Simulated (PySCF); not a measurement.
Species: C₃H₁₁ClSi₂.
Geometry (PBE0-D3(BJ)/def2-SVP, Å), atoms numbered from 1 in this order:
```xyz
17
C3H11ClSi2 angstrom
C      2.4402    3.4295    0.2470
C      2.5383    2.2274   -0.6919
C      1.3824    1.2486   -0.4860
Si     4.2116    1.3451   -0.5045
Si     6.0037    2.7768   -0.9802
Cl     7.7657    1.7066   -0.6989
H      1.4752    3.9488    0.1235
H      3.2366    4.1693    0.0678
H      2.5114    3.1193    1.3027
H      2.5046    2.5924   -1.7353
H      1.4251    0.4034   -1.1902
H      0.4108    1.7515   -0.6273
H      1.3887    0.8317    0.5348
H      4.3040    0.1719   -1.4301
H      4.3768    0.8504    0.9000
H      5.9754    3.2606   -2.3938
H      6.0478    3.9698   -0.0822
```

Lines to be assigned: C 1s: 290.39 (area 1), 290.78 (area 2) eV; Si 1s: 1846.00 (area 1), 1847.14 (area 1) eV; Si 2p3/2: 106.31 (area 1), 107.34 (area 1) eV; Cl 1s: 2828.25 eV; Cl 2p3/2: 205.66 eV.

Computed, not measured: delta-SCF UKS SCAN, pcX-2 on the ionised atom, pcseg-1 elsewhere, spin-free X2C in PySCF 2.14.0. One conformer (not necessarily the lowest) at the PBE0-D3(BJ)/def2-SVP geometry, without solvent, vibrations or thermal averaging.

Task: Which carbon gives which C 1s line?

Result: 290.39 eV: C2 (sp3 carbon bound to silicon); 290.78 eV: C1/C3 (methyl carbon). Lowest listed C 1s: C2, bonded to 2 C, H and Si. Highest, 0.39 eV above it: C1/C3, bonded to C and 3 H.

Task: Assign the Si 1s lines to atoms.

Result: 1846.00 eV: Si4 (SiH2 silicon); 1847.14 eV: Si5 (chlorine-bound silicon). The listed Si 1s values span 1.14 eV, from Si4 (bonded to C, 2 H and Si) to Si5 (bonded to Cl, 2 H and Si).

Task: Which silicon gives which Si 2p3/2 line?

Result: 106.31 eV: Si4 (SiH2 silicon); 107.34 eV: Si5 (chlorine-bound silicon). Lowest listed Si 2p3/2: Si4, bonded to C, 2 H and Si. Highest, 1.03 eV above it: Si5, bonded to Cl, 2 H and Si. Summing the Pauling electronegativity differences to the bonded atoms, each weighted by its formal bond order, gives +1.25 for the lowest site and +1.86 for the highest.

Bonded neighbours of each site: C1/C3: C and 3 H; C2: 2 C, H and Si; Si4: C, 2 H and Si; Si5: Cl, 2 H and Si; Cl6: Si.

Task: Which photon energy gives electrons from Si 2p3/2 of Si5 a kinetic energy of 150 eV, and what is their de Broglie wavelength?

Result: hν = 107.34 + 150 = 257.34 eV, recoil neglected; λ = 12.264 Å/√(E/eV) = 1.00 Å.

Topologically equivalent atoms share the value of their first member; where this conformer doesn't relate them by symmetry, their own values could differ. For 2p shells one spin-free hole was relaxed; a mean-field spin–orbit operator and the ground-state splitting of the three 2p orbitals were then diagonalised within the shell. The shell's mean is (2 × 2p3/2 + 2p1/2)/3, and the degeneracies 2j + 1 give areas of 2:1. 2p1/2 minus 2p3/2 (ligand field included): Si 0.63 eV, Cl 1.65 eV.

Time and hardware: the PySCF run behind this (17 atoms in its input) needed 71 s of wall time on one thread (processor not recorded).
